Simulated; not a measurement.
No XCIII, 10 electrons, occupied as [Ne].

All-electron calculation, Dirac Kohn-Sham, PW91, spin-unpolarised, spherical densities, finite nucleus; Fermi nuclear charge, rms radius 5.9 fm (estimated from 0.836 A^(1/3) + 0.57 fm). Program: a radial shooting solver on a logarithmic mesh with Libxc functionals.

Energy parts (hartree):
part                       energy
total                 -23271.8851
kinetic                32893.1019
electron-nucleus      -57211.3469
Hartree                 1268.4812
exchange-correlation    -222.1213

Orbitals (lengths in bohr, moments of r in powers of bohr; r(90%) holds 90 % of the orbital's charge):
| orbital | occ. | eigenvalue (hartree) | r(90%) |
|---|---|---|---|
| 1s1/2 | 2 | -5879.500 | 0.0218 |
| 2s1/2 | 2 | -1431.231 | 0.0753 |
| 2p1/2 | 2 | -1405.045 | 0.0643 |
| 2p3/2 | 4 | -1158.991 | 0.0791 |
| 3s1/2 | 0 | -587.4660 | 0.171 |
| 3p1/2 | 0 | -578.5317 | 0.162 |
| 3p3/2 | 0 | -508.9676 | 0.184 |

The highest occupied level is 2p3/2 at -31538 eV. The electron density at the nucleus is 1.374e+07 e/bohr^3. The density falls to 0.001 e/bohr^3 at r = 0.23 bohr. Summed over all electrons, <r^2> = 0.02099 bohr^2, which gives a Langevin (diamagnetic) susceptibility term of -0.0166 x 10^-6 cm^3/mol.

The run behind this took 0.04 s (wall time) on one thread (processor not recorded).
